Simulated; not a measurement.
Gas-phase electronic energies from the program, PBE0-D4/def2-TZVP geometries. CCSD(T)/CBS adds triple-zeta CCSD(T) − MP2 to the extrapolated MP2 energy (def2 sets, frozen cores). This one scheme is used for every species. Functionals use def2-TZVPP. Each species was taken in one conformer, which may not be the lowest.

`CB(N)[SiH3]` + HCl → `CB([SiH3])Cl` + NH₃  (ligand exchange at a B–N bond)

`CB(N)[SiH3]`:

```xyz
12

C    -1.508    0.569    0.209
B    -0.154   -0.065   -0.276
N    -0.053   -0.624   -1.546
Si    1.489   -0.098    0.915
H    -1.369    1.620    0.484
H    -2.309    0.521   -0.536
H    -1.865    0.073    1.118
H     0.787   -1.043   -1.908
H    -0.824   -0.645   -2.196
H     1.232   -0.832    2.188
H     1.919    1.280    1.296
H     2.655   -0.757    0.253
```

HCl:

Z-matrix (Å, degrees):
```
Cl
H 1 1.279
```

`CB([SiH3])Cl`:

Cartesian coordinates in Å:
```
C 0.696 -1.185 -0.808
B 0.649 0.087 0.081
Si -1.051 1.023 0.666
Cl 2.151 0.796 0.658
H 0.020 -1.092 -1.665
H 0.288 -2.018 -0.219
H 1.692 -1.465 -1.153
H -1.060 1.217 2.141
H -2.276 0.270 0.277
H -1.109 2.366 0.023
```

NH₃:

```xyz
4

N    -0.162    0.124    0.194
H    -0.031    0.714   -0.618
H     0.759   -0.093    0.555
H    -0.566   -0.745   -0.131
```

```csv
level,ΔE (kJ/mol),difference from CCSD(T)/CBS
LDA (SPW92),51.1,11.9
r2SCAN-D4,38.7,-0.5
B97M-V,37.2,-2.0
r2SCANh-D4,39.1,-0.1
revPBE,36.7,-2.5
PBE0,40.8,1.6
r2SCANh,39.0,-0.2
r2SCAN0,39.5,0.3
HF/def2-SVP,44.2,5.0
CCSD/def2-SVP,51.2,12.0
CCSD(T)/def2-SVP,51.4,12.2
HF/def2-TZVPP,37.4,-1.8
MP2/def2-TZVPP,39.5,0.3
HF/def2-QZVPP,37.7,-1.5
MP2/def2-QZVPP,37.8,-1.4
SCS-MP2/def2-QZVPP,38.8,-0.4
CCSD(T)/CBS,39.2,0
```

Largest T1 diagnostic among the species: 0.013.

Leaving LDA and LC-ωPBE aside and taking each functional with its dispersion term where it has one, the values, not all of them listed here, spread over 9.4 kJ/mol, from B97M-V to CAM-B3LYP-D4. LDA lies +10.7 kJ/mol from PBE without D4. At CCSD(T), def2-SVP lies +12.2 kJ/mol from the extrapolated value and def2-TZVPP +3.1 kJ/mol.

CCSD(T)/CBS has its own doubt, a few kJ/mol and more with outer-core shells, so smaller differences from it don't rank the levels.

Wall-clock times of runs on species here (2 to 12 atoms): LC-wPBE/def2-TZVPP single point (2 runs), 0.75 to 4.6 s each; CCSD(T)/def2-SVP single point (4 runs), 0.1 to 6.5 s each; r2SCAN-D4/def2-TZVPP single point (4 runs), 0.6 to 9 s each; CCSD(T)/def2-QZVPP single point (2 runs), 0.95 to 10 s each; MP2/def2-QZVPP single point (2 runs), 39 to 53 s each; PBE0-D4/def2-TZVP vibrational analysis (4 runs), 1.5 s to 7.9 min each. They ran on 2 threads of AMD EPYC 7R13 or Arm Neoverse V1 (where recorded). Some hosts were shared, and the program was a development build.
